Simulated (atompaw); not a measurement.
# How hard is this caesium PAW (atompaw) potential?

* Element: caesium
* Generator: atompaw 4.2.0.5
* Type: PAW
* Functional: PBE
* Relativity: scalar-relativistic
* Frozen core: [Kr] 4d10
* Valence charge: 9
* Reference configuration: 5s2 5p6 5d1 6s0 6p0
* Partial waves: 5s (bound); 6s (bound, empty); 5p (bound); 6p (bound, empty); 5d (bound); 5d channel at 0.9 Ry
* Local potential: bessel scheme, radius 2.45 bohr
* Core correction: smooth core density matched at 2.95 bohr
* Augmentation charge: sinc compensation charge, radius 2.65 bohr; PAW radius 3.00 bohr; waves and projectors: bloechl

The pseudo-atom Hamiltonian at the reference potential is diagonalised in spherical Bessel functions j_l(qr) that vanish at 20 bohr, with q² up to the cutoff. All-electron valence levels (Ry): 5s -1.9752, 6s -0.1630, 5p -1.0060, 6p -0.0693, 5d -0.0424.

Problem. How do the lowest levels (Ry) of each channel move with the cutoff, and are there ghosts?

Solution.

| cutoff (Ry) | s #1 | s #2 | p #1 | p #2 | d #1 | d #2 | f #1 | Σ f·Δε (mRy) |
| --- | --- | --- | --- | --- | --- | --- | --- | --- |
| 8 | -1.9748 | -0.1629 | -0.9996 | -0.0679 | -0.0413 | 0.0324 | 0.0518 | 39.5 |
| 10 | -1.9752 | -0.1629 | -1.0046 | -0.0683 | -0.0415 | 0.0322 | 0.0518 | 8.4 |
| 12 | -1.9752 | -0.1629 | -1.0057 | -0.0683 | -0.0416 | 0.0322 | 0.0518 | 1.5 |
| 15 | -1.9752 | -0.1629 | -1.0059 | -0.0684 | -0.0416 | 0.0322 | 0.0518 | 0.1 |
| 18 | -1.9752 | -0.1629 | -1.0060 | -0.0684 | -0.0416 | 0.0322 | 0.0518 | 0.1 |
| 21 | -1.9752 | -0.1629 | -1.0060 | -0.0684 | -0.0416 | 0.0322 | 0.0518 | 0.0 |
| 400 | -1.9752 | -0.1629 | -1.0060 | -0.0684 | -0.0416 | 0.0321 | 0.0518 | 0.0 |

Result: no extra level below or beside the all-electron valence levels (s, p, d, f tested); 10 mRy is reached at 10 Ry and 1 mRy at 15 Ry.

Timing: the atompaw run behind this took 38 s of wall time on one thread (processor not recorded).
